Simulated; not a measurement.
Calculated with an electronic-structure code (gas phase, PBE0-D4/def2-TZVP geometries, no zero-point term in ΔE). CCSD(T)/CBS adds triple-zeta CCSD(T) − MP2 to the extrapolated MP2 energy (def2 sets, frozen cores). DFT in def2-TZVPP. B3LYP here is the variant with VWN-RPA as its local correlation; programs differ in this. Each species was taken in one conformer, which may not be the lowest.

`[SiH3][CH2][AlH][Cl]` + `C=CCN` → `C=CCN[SiH3]` + `[CH3][AlH][Cl]`  (ligand exchange at the Si–C bond)

| level | ΔE (kJ/mol) | difference from CCSD(T)/CBS |
| --- | --- | --- |
| LDA (SPW92) | -42.2 | -1.0 |
| revPBE-D4 | -39.2 | 2.0 |
| B97M-V | -43.1 | -1.9 |
| PBE0-D4 | -38.8 | 2.4 |
| B3LYP-D4 | -46.7 | -5.5 |
| r2SCANh-D4 | -42.0 | -0.8 |
| BHLYP-D4 | -47.4 | -6.2 |
| CAM-B3LYP-D4 | -48.4 | -7.2 |
| ωB97X-V | -42.7 | -1.5 |
| B2PLYP | -45.6 | -4.4 |
| PBE-QIDH | -40.6 | 0.6 |
| PBE | -37.9 | 3.3 |
| RPA@PBE/def2-TZVPP | -39.0 | 2.2 |
| SCS-MP2/def2-TZVPP | -44.3 | -3.1 |
| HF/def2-QZVPP | -50.2 | -9.0 |
| SCS-MP2/def2-QZVPP | -44.7 | -3.5 |
| CCSD(T)/CBS | -41.2 | 0 |

Largest T1 diagnostic among the species: 0.011.

In def2-TZVPP, CCSD(T) changes the Hartree–Fock value by +9.0 kJ/mol (the triples alone add +1.1 kJ/mol) and MP2 changes it by +6.7 kJ/mol. Leaving LDA and LC-ωPBE aside and taking each functional with its dispersion term where it has one, the values, not all of them listed here, spread over 10.1 kJ/mol, from CAM-B3LYP-D4 to PBE-D4. LDA lies −4.2 kJ/mol from PBE without D4.

CCSD(T)/CBS has its own doubt, a few kJ/mol and more with outer-core shells, so smaller differences from it don't rank the levels.

Wall-clock times of runs on species here (7 to 14 atoms): revPBE-D4/def2-TZVPP single point (4 runs), 1.5 to 5.5 s each; CAM-B3LYP-D4/def2-TZVPP single point (4 runs), 2.3 to 10 s each; B97M-V/def2-TZVPP single point (4 runs), 5.5 to 16 s each; CCSD(T)/def2-TZVPP single point (4 runs), 16 s to 6.2 min each. They ran on 2 to 4 threads of Intel Xeon Platinum 8259CL (where recorded). Some hosts were shared with other jobs. The program was a development build.
